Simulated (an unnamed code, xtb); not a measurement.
**Two structures of CHF3Si2+**

Structure I is the doublet with the links of `F/[Si+]=C\[Si](F)F` and structure II is a doublet given by its coordinates. Both are isolated ions in the gas phase, relaxed with PBE0-D3(BJ)/def2-SVP; the shapes shown needn't be the lowest conformers.

I (Å):

```yaml
atoms:
  - { symbol: C, position_ang: [-1.3806, 1.4784, -0.0342] }
  - { symbol: F, position_ang: [-1.3482, -1.1377, 1.1815] }
  - { symbol: F, position_ang: [-3.2924, -0.2798, -1.3247] }
  - { symbol: F, position_ang: [-3.1439, 2.1474, -2.2607] }
  - { symbol: Si, position_ang: [-0.7669, 0.3427, 1.1466] }
  - { symbol: Si, position_ang: [-2.5989, 1.1246, -1.2033] }
  - { symbol: H, position_ang: [-0.9562, 2.4916, -0.0287] }
```

II (Å):

```xyz
7

C     1.1965    0.7268    1.0872
F    -1.7307    0.4408    1.1016
F    -0.2132    1.7569   -0.6120
F    -0.4255   -0.8698   -0.7756
Si   -0.3953    0.2931    0.2833
Si    1.5344    2.3500    0.1891
H     1.7727    0.1976    1.8571
```

Close contacts (Å): C1–Si5 1.84, C1–Si6 1.89, F2–Si5 1.57, F3–Si5 1.73, F3–Si6 2.01, F4–Si5 1.57, Si5–Si6 2.82, C1–H7 1.10.

Energies in hartree; the thermal terms are from PBE0-D3(BJ)/def2-SVP harmonic frequencies (ideal gas, rigid rotor, one conformer each, 298.15 K, 1 atm) and include the zero-point energy:

|  | I | II |
| --- | --- | --- |
| E, CCSD(T)/def2-SVP | −914.858116 | −914.873916 |
| E, MP2/def2-SVP | −914.817757 | −914.821918 |
| E, MP2/def2-TZVPP | −915.727666 | −915.723822 |
| zero-point energy | 0.025574 | 0.024694 |
| H(298 K) − E | 0.033682 | 0.032469 |
| G(298 K) − E | −0.008048 | −0.007461 |

Question: Correct the CCSD(T) difference for the basis set by the MP2 change, then work out ΔE, ΔE₀, ΔH and ΔG for I → II in kcal/mol (1 Eh = 627.51 kcal/mol) and the equilibrium ratio [II]/[I].

Answer: 1. Differences II − I: CCSD(T) −0.015800, MP2 in the small set −0.004161, MP2 in the large set +0.003844 Eh.
2. ΔE = −0.015800 + (+0.003844 − (−0.004161)) = −0.007795 Eh = −4.89 kcal/mol.
3. ΔE₀ = ΔE + ΔZPE = −0.007795 + (−0.000880) Eh = −5.44 kcal/mol.
4. ΔH = ΔE + (−0.001213) Eh = −5.65 kcal/mol.
5. ΔG = ΔE + (+0.000587) Eh = −4.52 kcal/mol, so ΔS = (ΔH − ΔG)/T = −15.9 J/(mol K).
6. kT = 0.9442 mEh, so K = [II]/[I] = exp(−ΔG/kT) = exp(+7.63) ≈ 2.1 × 10^3.

Structure II is favoured at this temperature. An error of 1 kcal/mol in ΔG would change K by a factor of 5.4. The basis-set step is large, which makes the value less sure. Mirror images and further conformers aren't counted.

Other levels gave ΔE = −6.3 (PBE0-D3(BJ)/def2-SVP); −13.2 (HF/def2-SVP); −2.6 (MP2/def2-SVP); −9.9 (CCSD(T)/def2-SVP) kcal/mol. Open shells are spin-unrestricted. The correlated steps freeze 14 core orbitals. Programs: unnamed code.
